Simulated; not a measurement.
All-electron atom: the cerium ion Ce40+ in [Ar]. Calculated with a radial shooting solver on a logarithmic mesh with Libxc functionals: scalar-relativistic Kohn-Sham, Wu-Cohen GGA, spin-polarised, spherical densities, finite nucleus; Fermi nuclear charge, rms radius 4.8771 fm.

Unscreened Slater integrals over Kohn-Sham orbitals (cm^-1). They are taken over the spin-up orbitals. Empty in this configuration: 3d.

integral,value
"F0(3p,3p)",789590
"F2(3p,3p)",396500
"F0(3p,3s)",777460
"G1(3p,3s)",503570
"F0(3p,2p)",1045600
"F2(3p,2p)",265630
"G0(3p,2p)",105750
"G2(3p,2p)",116650
"F0(3p,2s)",1015400
"G1(3p,2s)",83737
"F0(3p,3d)",829310
"F2(3p,3d)",398420
"G1(3p,3d)",420200
"G3(3p,3d)",282900
"F0(3s,3s)",767900
"F0(3s,2p)",1006300
"G1(3s,2p)",103450
"F0(3s,2s)",985660
"G0(3s,2s)",82929
"F0(3s,3d)",815940
"G2(3s,3d)",316920
"F0(2p,2p)",2188700
"F2(2p,2p)",1039000
"F0(2p,2s)",2014300
"G1(2p,2s)",1146100
"F0(2p,3d)",1135000
"F2(2p,3d)",346600
"G1(2p,3d)",325690
"G3(2p,3d)",187920
"F0(2s,2s)",1904300
"F0(2s,3d)",1121000
"G2(2s,3d)",300330
"F0(3d,3d)",897840
"F2(3d,3d)",464970
"F4(3d,3d)",301000

The calculation behind this took 0.14 s (wall time) on one thread (processor not recorded).
